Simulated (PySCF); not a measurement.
# Löwdin shares of the frontier orbitals

CCl₂GaNS.
Geometry (PBE0-D3(BJ)/def2-SVP, Å), atoms numbered from 1 in this order:
```
atom  x, y, z in Å
Ga1    0.6087    1.0398   -0.0596
Cl2    2.7241    1.0315    0.0057
Cl3   -0.4681    2.8511   -0.2458
N4    -0.2928   -0.5172    0.0325
C5    -0.8728   -1.5639    0.0726
S6    -1.6359   -2.9373    0.1252
```

Method: TDDFT wB97X-D/def2-SVPD, vertical, gas phase, core orbitals frozen in the response in PySCF 2.14.0, density-fitted response routines. Note that the optimisation stopped short of convergence; the values belong to its last geometry. Relativistic effects, spin–orbit coupling among them, are left out although an element past zinc is present.

Kohn–Sham orbitals with the atoms that hold most of them (Löwdin shares over 4%, at most four atoms; ? is withheld):

```tsv
orbital	ε (eV)	atoms
LUMO+2	0.88	S6 30%, C5 30%, N4 24%, Ga1 9%
LUMO+1	-0.32	Ga1 48%, Cl2 21%, Cl3 20%, N4 9%
LUMO	-0.58	?
HOMO	-9.62	?
HOMO-1	-9.72	S6 56%, N4 20%, C5 20%
HOMO-2	-11.71	Cl3 48%, Cl2 47%, Ga1 4%
HOMO-3	-11.89	Cl3 46%, Cl2 46%, Ga1 8%
```

Question: Give the leading atoms of the LUMO.

Answer: Ga1 (bonded to 2 Cl and N) 39%; N4 (bonded to C and Ga) 14%; S6 (bonded to C) 12%; C5 (bonded to N and S) 12%.

Question: Which atoms hold the HOMO, and with what shares?

Answer: S6 (bonded to C) 57%; N4 (bonded to C and Ga) 21%; C5 (bonded to N and S) 19%.

Question: How does S1 compare with the orbital gap of 9.04 eV?

Answer: S1 is at 4.49 eV (f = 0.0000), 4.55 eV below the gap, made of HOMO→LUMO (86%), HOMO→LUMO+4 (12%). Without the coupling terms of the response equations the lowest excitation would equal the gap.

Question: One configuration dominates each of S1, S4, S5, S7 and S8. Which, and how do the shares of the two leading atoms of either orbital change from the occupied to the empty one?

Answer: 
- S1 (4.49 eV, f 0.0000), HOMO→LUMO (86%): S6 57% → 12%, N4 21% → 14%, Ga1 at most 4% → 39%
- S4 (5.78 eV, f 0.0028), HOMO→LUMO+1 (92%): S6 57% → at most 3%, N4 21% → 9%, Ga1 at most 4% → 48%, Cl2 at most 4% → 21%
- S5 (5.83 eV, f 0.0001), HOMO-1→LUMO+1 (92%): S6 56% → at most 3%, N4 20% → 9%, Ga1 at most 4% → 48%, Cl2 at most 4% → 21%
- S7 (6.64 eV, f 0.018), HOMO-2→LUMO+1 (77%): Cl3 48% → 20%, Cl2 47% → 21%, Ga1 4% → 48%
- S8 (6.68 eV, f 0.0018), HOMO-2→LUMO (80%): Cl3 48% → at most 12%, Cl2 47% → at most 12%, Ga1 4% → 39%, N4 at most 1% → 14%

Time and hardware: the TDDFT wB97X-D/def2-SVPD run behind this (6 atoms in its input) took 72 s of wall time on one thread of AMD EPYC, with a peak memory of 0.68 GiB. The host was shared, so the time is rough.
